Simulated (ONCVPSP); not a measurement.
## Configuration tests for hafnium (ONCV)

```json
{"Element": "hafnium (Hf)", "Generator": "ONCVPSP 4.0.1", "Type": "optimised norm-conserving Vanderbilt (ONCV)", "Functional": "PBE", "Relativity": "scalar-relativistic", "Frozen core": "[Kr] 4d10 4f14", "Valence charge": "12", "Reference configuration": "5s2 5p6 5d2 6s2", "Partial waves": "5s+6s: rc 1.65 bohr, ncon 4, nbas 9, qcut 6.9 1/bohr, 2 projectors; 5p: rc 1.75 bohr, ncon 4, nbas 7, qcut 7.4 1/bohr, 1 projector; 5d: rc 3.15 bohr, ncon 4, nbas 9, qcut 5.4 1/bohr, 3 projectors, debl 0.8 Ha", "Local potential": "polynomial inside 1.15 bohr (lpopt 4, dvloc0 1 Ha)", "Core correction": "polynomial model core, fcfact 0.7"}
```

Energies are relative to the spin-unpolarised reference configuration 5s2 5p6 5d2 6s2; without spin polarisation the order of configurations can differ from experiment. Not all tests gave a result: 1 of 4 tests not solved or not reliable.

```tsv
valence configuration	charge	ΔE all-electron (eV)	error AE − PS (meV)
5s2 5p6 5d2 6s1	+1	7.977	-3.7
5s2 5p6 5d2 6s0	+2	22.157	-20
5s1 5p6 5d2 6s2	+1	73.087	-490
```

Levels in the configuration 5s1 5p6 5d2 6s2:

```json
{"level": "5s", "all-electron (eV)": "-79.725", "pseudo (eV)": "-80.608"}
{"level": "5p", "all-electron (eV)": "-47.563", "pseudo (eV)": "-48.143"}
{"level": "5d", "all-electron (eV)": "-12.130", "pseudo (eV)": "-12.138"}
{"level": "6s", "all-electron (eV)": "-12.356", "pseudo (eV)": "-12.419"}
```

Run time: the ONCVPSP run behind this took 6.1 s of wall time on one thread (processor not recorded).
